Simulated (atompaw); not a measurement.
## Plane-wave convergence, PAW (atompaw) potential for Pu

- Element: Pu
- Generator: atompaw 4.2.0.5
- Type: PAW
- Functional: PBE
- Relativity: scalar-relativistic
- Frozen core: [Xe] 4f14 5d10
- Valence charge: 16
- Reference configuration: 5f6 6s2 6p6 6d0 7s1 7p1
- Partial waves: 6s (bound): rc 1.80 bohr; 7s (bound): rc 2.90 bohr; 6p (bound): rc 2.65 bohr; 7p (bound): rc 2.90 bohr; 6d (bound, empty): rc 2.90 bohr; 6d channel at 1.8 Ry: rc 2.90 bohr; 5f (bound): rc 1.85 bohr; 5f channel at 0.6 Ry: rc 2.90 bohr
- Local potential: bessel scheme, radius 2.80 bohr
- Core correction: smooth core density matched at 2.30 bohr
- Augmentation charge: sinc compensation charge, radius 2.20 bohr; PAW radius 2.90 bohr; waves and projectors: custom polynom2 7 10 vanderbiltortho

The pseudo-atom Hamiltonian at the reference potential is diagonalised in spherical Bessel functions j_l(qr) that vanish at 20 bohr, with q² up to the cutoff. All-electron valence levels (Ry): 6s -3.7172, 7s -0.3523, 6p -1.7595, 7p -0.1228, 6d -0.1798, 5f -0.2558.

Q: How do the lowest levels (Ry) of each channel move with the cutoff, and are there ghosts?

A:

```csv
cutoff (Ry),s #1,s #2,s #3,p #1,p #2,p #3,d #1,f #1,Σ f·Δε (mRy)
8,-3.7100,-0.3517,-0.0323,-1.6639,-0.1211,0.0242,-0.1653,0.0675,2529.5
15,-3.7168,-0.3521,-0.0324,-1.7515,-0.1225,0.0236,-0.1779,-0.0329,1386.2
21,-3.7170,-0.3522,-0.0324,-1.7559,-0.1227,0.0235,-0.1790,-0.2294,179.9
35,-3.7172,-0.3523,-0.0324,-1.7589,-0.1227,0.0234,-0.1796,-0.2525,22.8
45,-3.7172,-0.3523,-0.0324,-1.7591,-0.1228,0.0234,-0.1797,-0.2533,16.8
60,-3.7172,-0.3523,-0.0324,-1.7593,-0.1228,0.0234,-0.1797,-0.2537,12.7
90,-3.7172,-0.3523,-0.0324,-1.7594,-0.1228,0.0234,-0.1798,-0.2542,9.3
110,-3.7172,-0.3523,-0.0324,-1.7594,-0.1228,0.0234,-0.1798,-0.2544,8.2
160,-3.7172,-0.3523,-0.0324,-1.7595,-0.1228,0.0234,-0.1798,-0.2551,3.6
200,-3.7172,-0.3523,-0.0324,-1.7595,-0.1228,0.0234,-0.1798,-0.2554,2.0
300,-3.7172,-0.3523,-0.0324,-1.7595,-0.1228,0.0234,-0.1798,-0.2557,0.3
400,-3.7172,-0.3523,-0.0324,-1.7595,-0.1228,0.0234,-0.1798,-0.2557,0.0
```

Result: no extra level below or beside the all-electron valence levels (s, p, d, f tested); 10 mRy is reached at 90 Ry and 1 mRy at 230 Ry.

Timing: the atompaw run behind this took 12 s on one thread (processor not recorded).
